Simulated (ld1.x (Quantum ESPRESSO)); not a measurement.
# Plane-wave convergence, RRKJ potential for U (Z = 92)

- Element: uranium
- Generator: ld1.x (Quantum ESPRESSO) 7.5
- Type: norm-conserving RRKJ (Kleinman–Bylander form)
- Functional: PBE
- Relativity: scalar-relativistic
- Frozen core: [Xe] 4f14 5d10
- Valence charge: 14
- Reference configuration: 5f3 6s2 6p6 6d1 7s1 7p1
- Partial waves: 6p (bound): rc 2.45 bohr; 6d (bound): rc 3.90 bohr; 5f (bound): rc 1.50 bohr; 6s (bound): rc 2.20 bohr
- Local potential: the s channel
- Core correction: a·sin(br)/r model core inside 1.55 bohr
- rho0: 0.001

Occupied shells without a wave of their own: 7p, 7s. They enter only through the test configuration that unscreens the potential, and ld1.x also counts them in the model core charge.

The pseudo-atom Hamiltonian at the reference potential is diagonalised in spherical Bessel functions j_l(qr) that vanish at 20 bohr, with q² up to the cutoff. All-electron valence levels (Ry): 6p -1.8106, 7p -0.1318, 6d -0.2494, 5f -0.3464, 6s -3.6212, 7s -0.3735.

Q: How do the lowest levels (Ry) of each channel move with the cutoff, and are there ghosts?

A:

| cutoff (Ry) | p #1 | p #2 | d #1 | f #1 | s #1 | s #2 | Σ f·Δε (mRy) |
| --- | --- | --- | --- | --- | --- | --- | --- |
| 8 | -1.7858 | -0.1333 | -0.2480 | 0.0693 | -3.4872 | -0.4280 | 1684.2 |
| 12 | -1.7898 | -0.1345 | -0.2494 | 0.0691 | -3.5778 | -0.4316 | 1472.1 |
| 18 | -1.8067 | -0.1353 | -0.2494 | 0.0689 | -3.6120 | -0.4410 | 1291.5 |
| 21 | -1.8095 | -0.1356 | -0.2495 | 0.0688 | -3.6122 | -0.4424 | 1271.9 |
| 30 | -1.8105 | -0.1359 | -0.2495 | 0.0683 | -3.6169 | -0.4429 | 1254.6 |
| 40 | -1.8106 | -0.1359 | -0.2495 | 0.0617 | -3.6208 | -0.4435 | 1225.7 |
| 50 | -1.8106 | -0.1359 | -0.2495 | -0.1421 | -3.6209 | -0.4437 | 613.8 |
| 60 | -1.8106 | -0.1359 | -0.2495 | -0.2745 | -3.6211 | -0.4437 | 216.4 |
| 70 | -1.8106 | -0.1359 | -0.2495 | -0.3295 | -3.6212 | -0.4437 | 51.0 |
| 90 | -1.8106 | -0.1359 | -0.2495 | -0.3462 | -3.6212 | -0.4437 | 0.9 |
| 110 | -1.8106 | -0.1359 | -0.2495 | -0.3464 | -3.6212 | -0.4437 | 0.2 |
| 400 | -1.8106 | -0.1359 | -0.2495 | -0.3465 | -3.6212 | -0.4437 | 0.0 |

Result: no extra level below or beside the all-electron valence levels (p, d, f, s tested); 10 mRy is reached at 80 Ry and 1 mRy at 90 Ry.

The potential misses its own reference levels by up to 1.0 eV. ld1.x takes every shell without a wave as core, so the model core holds the 7p, 7s electrons as well and exchange and correlation see them twice. This cancels in the reference configuration, but the file is broken for other ones, and its errors say nothing about a proper core correction. No test is counted, since the test run did not reproduce the reference configuration.

Run time: the calculation behind this needed 6.3 s (wall time) on one thread (processor not recorded).
